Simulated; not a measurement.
Relaxation of HI2Si (intended: SMILES I[SiH]I; every atom displaced at random, sigma 0.30 A). Method: PBE/def2-TZVP with def2 ECPs, unrestricted as run.

Input:
```yaml
crystal:
  periodic: [false, false, false]
  atoms:
    - { symbol: I, position_ang: [-2.2803, -0.6585, -0.253] }
    - { symbol: Si, position_ang: [-0.2433, 0.3694, 0.4722] }
    - { symbol: I, position_ang: [2.2294, -0.9703, -0.1052] }
    - { symbol: H, position_ang: [0.2942, 1.2594, -0.114] }
basis:
  gaussian: { orbitals: def2-TZVP }
hamiltonian:
  xc: pbe
magnetization:
  spin_polarized: true
  initial_magnetization: 1
relax:
  f_tol: 0.004
  max_steps: 150
  escape_saddle: false
```

Output:

```
[...]
integrals: 0.06 GiB planned
1030 factors; their error is unknown
mean field: 0.54 GiB planned
mean field evaluation 1: about -24089.0033 eV, gradient 1.4e1 eV
mean field evaluation 2: about -24086.6434 eV, gradient 2.5e1 eV
mean field evaluation 4: about -24090.4090 eV, gradient 4.1e0 eV
mean field evaluation 8: about -24090.5400 eV, gradient 1.5e-1 eV
mean field evaluation 16: about -24090.5232 eV, gradient 3.1e-4 eV
mean field -24090.52317569 eV, -885.3103975635 hartree, gradient 4.7e-5 eV, S^2 0.753711; 2 other end points of the search recorded, 0 dependent functions left out
the calculation of the forces begins
reference -24090.52320915 eV, -885.3103987933 hartree; 33, 32 occupied and 110, 111 virtual orbitals, 1030 factors
relax step   1: F+E_penalty+E_count = -24090.52317569 eV  Δ(F+E_penalty+E_count) = +0.000e0 eV  max|allowed force component| = 8.682e0 eV/Å  Δτ_max = 0.0000 Å  (56 SCF iters, accepted)
these checks for a lower state are left out or cut short: starts, cluster_reference, orbital_swaps, neighbouring_geometries, increment
integrals: 0.06 GiB planned
1030 factors; their error is unknown
mean field: 0.55 GiB planned
mean field evaluation 32: about -24092.1888 eV, gradient 2.3e-5 eV
mean field -24092.18884081 eV, -885.3716096276 hartree, gradient 1.1e-5 eV, S^2 0.753181; 0 other end points of the search recorded, 0 dependent functions left out
the calculation of the forces begins
reference -24092.18887394 eV, -885.3716108453 hartree; 33, 32 occupied and 110, 111 virtual orbitals, 1030 factors
relax step   2: F+E_penalty+E_count = -24092.18884081 eV  Δ(F+E_penalty+E_count) = -1.666e0 eV  max|allowed force component| = 2.925e0 eV/Å  Δτ_max = 0.1946 Å  (38 SCF iters, accepted)
these checks for a lower state are left out or cut short: starts, cluster_reference, orbital_swaps, neighbouring_geometries, increment
integrals: 0.07 GiB planned
1030 factors; their error is unknown
mean field: 0.55 GiB planned
mean field -24092.42424801 eV, -885.3802606826 hartree, gradient 2.3e-5 eV, S^2 0.752756; 0 other end points of the search recorded, 0 dependent functions left out
the calculation of the forces begins
reference -24092.42428070 eV, -885.3802618840 hartree; 33, 32 occupied and 110, 111 virtual orbitals, 1030 factors
relax step   3: F+E_penalty+E_count = -24092.42424801 eV  Δ(F+E_penalty+E_count) = -2.354e-1 eV  max|allowed force component| = 1.397e0 eV/Å  Δτ_max = 0.1940 Å  (36 SCF iters, accepted)
these checks for a lower state are left out or cut short: starts, cluster_reference, orbital_swaps, neighbouring_geometries, increment
integrals: 0.07 GiB planned
1030 factors; their error is unknown
mean field: 0.55 GiB planned
mean field -24092.54150732 eV, -885.3845698830 hartree, gradient 2.4e-5 eV, S^2 0.752855; 0 other end points of the search recorded, 0 dependent functions left out
the calculation of the forces begins
reference -24092.54154066 eV, -885.3845711081 hartree; 33, 32 occupied and 110, 111 virtual orbitals, 1030 factors
relax step   4: F+E_penalty+E_count = -24092.54150732 eV  Δ(F+E_penalty+E_count) = -1.173e-1 eV  max|allowed force component| = 1.391e-1 eV/Å  Δτ_max = 0.1565 Å  (35 SCF iters, accepted)
these checks for a lower state are left out or cut short: starts, cluster_reference, orbital_swaps, neighbouring_geometries, increment
integrals: 0.07 GiB planned
1030 factors; their error is unknown
mean field: 0.55 GiB planned
mean field -24092.54757160 eV, -885.3847927411 hartree, gradient 2.6e-5 eV, S^2 0.752844; 0 other end points of the search recorded, 0 dependent functions left out
the calculation of the forces begins
reference -24092.54760458 eV, -885.3847939529 hartree; 33, 32 occupied and 110, 111 virtual orbitals, 1030 factors
relax step   5: F+E_penalty+E_count = -24092.54757160 eV  Δ(F+E_penalty+E_count) = -6.064e-3 eV  max|allowed force component| = 9.276e-2 eV/Å  Δτ_max = 0.0558 Å  (31 SCF iters, accepted)
these checks for a lower state are left out or cut short: starts, cluster_reference, orbital_swaps, neighbouring_geometries, increment
integrals: 0.07 GiB planned
1030 factors; their error is unknown
mean field: 0.56 GiB planned
mean field evaluation 64: about -24092.5476 eV, gradient 1.8e-5 eV
mean field -24092.54758172 eV, -885.3847931128 hartree, gradient 1.8e-5 eV, S^2 0.752800; 0 other end points of the search recorded, 0 dependent functions left out
the calculation of the forces begins
reference -24092.54761485 eV, -885.3847943306 hartree; 33, 32 occupied and 110, 111 virtual orbitals, 1030 factors
relax step   6: F+E_penalty+E_count = -24092.54758172 eV  Δ(F+E_penalty+E_count) = -1.011e-5 eV  max|allowed force component| = 9.008e-2 eV/Å  Δτ_max = 0.0219 Å  (31 SCF iters, accepted)
these checks for a lower state are left out or cut short: starts, cluster_reference, orbital_swaps, neighbouring_geometries, increment
integrals: 0.07 GiB planned
1030 factors; their error is unknown
mean field: 0.55 GiB planned
mean field -24092.54847304 eV, -885.3848258685 hartree, gradient 2.6e-5 eV, S^2 0.752829; 0 other end points of the search recorded, 0 dependent functions left out
the calculation of the forces begins
reference -24092.54850611 eV, -885.3848270835 hartree; 33, 32 occupied and 110, 111 virtual orbitals, 1030 factors
relax step   7: F+E_penalty+E_count = -24092.54847304 eV  Δ(F+E_penalty+E_count) = -8.913e-4 eV  max|allowed force component| = 5.828e-3 eV/Å  Δτ_max = 0.0113 Å  (31 SCF iters, accepted)
these checks for a lower state are left out or cut short: starts, cluster_reference, orbital_swaps, neighbouring_geometries, increment
integrals: 0.07 GiB planned
1030 factors; their error is unknown
mean field: 0.55 GiB planned
mean field -24092.54847479 eV, -885.3848259327 hartree, gradient 4.5e-5 eV, S^2 0.752829; 0 other end points of the search recorded, 0 dependent functions left out
the calculation of the forces begins
reference -24092.54850786 eV, -885.3848271478 hartree; 33, 32 occupied and 110, 111 virtual orbitals, 1030 factors
relax step   8: F+E_penalty+E_count = -24092.54847479 eV  Δ(F+E_penalty+E_count) = -1.746e-6 eV  max|allowed force component| = 7.297e-4 eV/Å  Δτ_max = 0.0006 Å  (21 SCF iters, accepted)
integrals: 0.07 GiB planned
1030 factors; their error is unknown
mean field: 0.55 GiB planned
mean field -24092.54847479 eV, -885.3848259327 hartree, gradient 4.5e-5 eV, S^2 0.752829; 1 other end points of the search recorded, 0 dependent functions left out
the calculation of the forces begins
reference -24092.54850786 eV, -885.3848271478 hartree; 33, 32 occupied and 110, 111 virtual orbitals, 1030 factors
Total energy: -24092.54850786 eV, -885.3848271478 hartree
Atom 0 at    -2.112971    -0.737661    -0.275710 Å, force    -0.000000    -0.000056     0.000034 eV/Å
Atom 1 at    -0.005268     0.249975     0.518671 Å, force     0.000083    -0.000730     0.000162 eV/Å
Atom 2 at     1.974036    -1.088041    -0.065348 Å, force    -0.000198     0.000099     0.000074 eV/Å
Atom 3 at     0.144203     1.575727    -0.177612 Å, force     0.000115     0.000686    -0.000270 eV/Å
Dipole moment:     0.006575     0.095848     0.031494 e Å
```

Vibrations at the relaxed geometry, end of the output:

```
integrals: 0.07 GiB planned
1030 factors; their error is unknown
mean field: 0.55 GiB planned
mean field evaluation 160: about -24092.5485 eV, gradient 6.9e-5 eV
mean field -24092.54845181 eV, -885.3848250882 hartree, gradient 9.3e-7 eV, S^2 0.752831; 0 other end points of the search recorded, 0 dependent functions left out
the calculation of the forces begins
reference -24092.54848494 eV, -885.3848263058 hartree; 33, 32 occupied and 110, 111 virtual orbitals, 1030 factors
Total energy: -24092.54849691 eV, -885.3848267457 hartree
Atom 0 at    -2.112971    -0.737661    -0.275710 Å, force    -0.000027    -0.000069     0.000021 eV/Å
Atom 1 at    -0.005268     0.249975     0.518671 Å, force     0.000108    -0.000717     0.000184 eV/Å
Atom 2 at     1.974036    -1.088041    -0.065348 Å, force    -0.000195     0.000095     0.000071 eV/Å
Atom 3 at     0.144203     1.575727    -0.177612 Å, force     0.000114     0.000692    -0.000276 eV/Å
Dipole moment:     0.006574     0.095847     0.031494 e Å
Vibrations: 75.53 302.40 377.60 526.04 657.23 2089.69 cm⁻¹, zero-point energy 0.249735 eV
```

Outcome: the intended bonds are there; minimum. Spin–orbit coupling is left out, which matters for heavy atoms. <S²> = 0.75. Bonds are judged by distance (1.2 times the sum of covalent radii, 1.32 for bridging hydrogen, 1.5 where pieces are held stiffly; atoms across a flat four-ring of two O, N, S or halogen bridges, and doubly bridged s-block atoms, are not joined).
